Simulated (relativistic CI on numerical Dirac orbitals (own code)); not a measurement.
Computed by Dirac-Coulomb-Breit CI, orbitals from a KLI potential per configuration, a model potential for QED, unscaled Slater integrals (own radial code, finite nucleus).

The strongest absorption lines from the ground level of an ion, among the configurations computed and to levels below about 450 eV (vacuum wavelength in Å, gf): 59.359 (0.25), 60.073 (1.2), 61.427 (0.0084), 63.162 (0.2), 77.178 (0.9), 99.928 (5.3), 131.97 (2.4), 163.08 (0.0019).

Question: Which ion is it?
A. Fr XX
B. Ac XXII
C. Tl XIV
D. At XVIII

Answer: D. At XVIII has 68 electrons and the ground level 4f14 5s2 5p6 1S_0; the strongest line goes to 4f14 5s2 5p5 5d 1P°_1. The pattern of lines fixes the number of electrons, and along that sequence the line energies rise steadily with the charge (about as its square where n changes within one kind of shell, about linearly where n is kept but much faster in heavy ions where fine structure, which grows about as Z⁴, sets the gap, and irregularly where shells cross), which fixes Z. Configurations outside the model, such as inner-shell arrays, can give stronger lines. At this charge energies of transitions that change n are usually good to better than 1 %, and those within a shell (Δn = 0) to a few per cent.

LS names give the leading component of a level, which can be under half, so a name can repeat, a term be missing and a line seem to break the LS rules.

Cost: the run behind this took 1.4 s of wall time on one thread of AMD EPYC 9R45 (Zen 5). The host was shared with other jobs.
